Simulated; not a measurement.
Values are calculated unless marked as measured or tabulated.
Q: The mean radii <r> (bohr) of the occupied orbitals of an atom or ion are listed with their occupations. Level of theory: Dirac Kohn-Sham, LDA (Slater exchange, Perdew-Wang correlation), spin-unpolarised, spherical densities, finite nucleus; Fermi nuclear charge, rms radius of each element as measured or else 0.836 A^(1/3) + 0.57 fm (a radial shooting solver on a logarithmic mesh with Libxc functionals).

| orbital | occ. | <r> |
|---|---|---|
| 1s1/2 | 2 | 0.01035 |
| 2s1/2 | 2 | 0.04248 |
| 2p1/2 | 2 | 0.03321 |
| 2p3/2 | 4 | 0.04606 |
| 3s1/2 | 2 | 0.1121 |
| 3p1/2 | 2 | 0.1039 |
| 3p3/2 | 4 | 0.1268 |
| 3d3/2 | 4 | 0.1082 |
| 3d5/2 | 6 | 0.1145 |
| 4s1/2 | 2 | 0.2408 |
| 4p1/2 | 2 | 0.2364 |
| 4p3/2 | 4 | 0.2788 |
| 4d3/2 | 4 | 0.2705 |
| 4d5/2 | 6 | 0.2819 |
| 4f5/2 | 6 | 0.2616 |
| 4f7/2 | 8 | 0.2669 |
| 5s1/2 | 2 | 0.4791 |
| 5p1/2 | 2 | 0.4880 |
| 5p3/2 | 4 | 0.5731 |
| 5d3/2 | 4 | 0.6107 |
| 5d5/2 | 6 | 0.6371 |
| 6s1/2 | 2 | 0.9999 |
| 6p1/2 | 2 | 1.076 |
| 5f5/2 | 6 | 0.7660 |
| 5f7/2 | 8 | 0.7853 |
| 6p3/2 | 3 | 1.316 |
| 6d3/2 | 4 | 1.776 |
| 7s1/2 | 2 | 2.504 |
| 6d5/2 | 3 | 1.907 |
| 6f5/2 | 1 | 17.37 |

Name the element and its charge. Open shells, if any, fill j = l - 1/2 first.

A: Z = 109, meitnerium, charge 0: Mt in [Hg] 5f14 6p5 6d7 7s2 6f1. The 1s radius gives Z: for a bare nucleus <r> = (2 gamma + 1)/(2Z) with gamma = sqrt(1 - (Z/c)^2), 0.01015 bohr for Z = 109, and screening makes it slightly larger (0.01035 here). The occupations add up to 109, and the charge is Z minus that.

Time and hardware: the calculation behind this took 0.28 s on one thread (processor not recorded).
